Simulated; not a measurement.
Db II, 104 electrons, occupied as [Rn] 5f14 6d2 7s2. All-electron calculation, scalar-relativistic Kohn-Sham, SOGGA, spin-polarised, spherical densities, point nucleus; open shells are filled with parallel spins first (spin-orbit coupling, left out, can overturn this in heavy ions). Program: a radial shooting solver on a logarithmic mesh with Libxc functionals.

Normalised radial functions P(r) = r R(r), r in bohr:

| r | 6p up | 7s down | 7p up |
|---|---|---|---|
| 0.0005596 | 0.0016 | 0.0280 | 0.0005 |
| 0.0009116 | 0.0035 | 0.0364 | 0.0011 |
| 0.001485 | 0.0074 | 0.0456 | 0.0023 |
| 0.002419 | 0.0155 | 0.0537 | 0.0048 |
| 0.003941 | 0.0318 | 0.0563 | 0.0099 |
| 0.006369 | 0.0619 | 0.0457 | 0.0193 |
| 0.01038 | 0.1122 | 0.0124 | 0.0351 |
| 0.0169 | 0.1735 | -0.0423 | 0.0542 |
| 0.02754 | 0.1900 | -0.0813 | 0.0593 |
| 0.04486 | 0.0532 | -0.0291 | 0.0166 |
| 0.07249 | -0.2103 | 0.0958 | -0.0658 |
| 0.1181 | -0.1667 | 0.0458 | -0.0517 |
| 0.1924 | 0.3197 | -0.1536 | 0.1000 |
| 0.3134 | 0.0229 | 0.0824 | 0.0046 |
| 0.5105 | -0.5170 | 0.1311 | -0.1569 |
| 0.8251 | 0.4398 | -0.3195 | 0.1535 |
| 1.344 | 0.9865 | 0.0361 | 0.2084 |
| 2.19 | 0.4310 | 0.6421 | -0.2846 |
| 3.567 | 0.0544 | 0.5162 | -0.5727 |
| 5.811 | 0.0012 | 0.1265 | -0.3185 |
| 9.391 | 0.0000 | 0.0071 | -0.0533 |

6p up: eigenvalue -45.850 eV, 4 radial nodes at r = 0.0497, 0.141, 0.318, 0.695 bohr, <r> = 1.41 bohr, 90 % of the charge inside 2.04 bohr. 7s down: eigenvalue -12.706 eV, 6 radial nodes at r = 0.0117, 0.0503, 0.130, 0.282, 0.583, 1.31 bohr, <r> = 2.92 bohr, 90 % of the charge inside 4.23 bohr. 7p up (empty): eigenvalue -6.755 eV, 5 radial nodes at r = 0.0497, 0.140, 0.316, 0.681, 1.70 bohr, <r> = 4.05 bohr, 90 % of the charge inside 5.91 bohr.

Cost: the run behind this needed 0.49 s of wall time on one thread (processor not recorded).
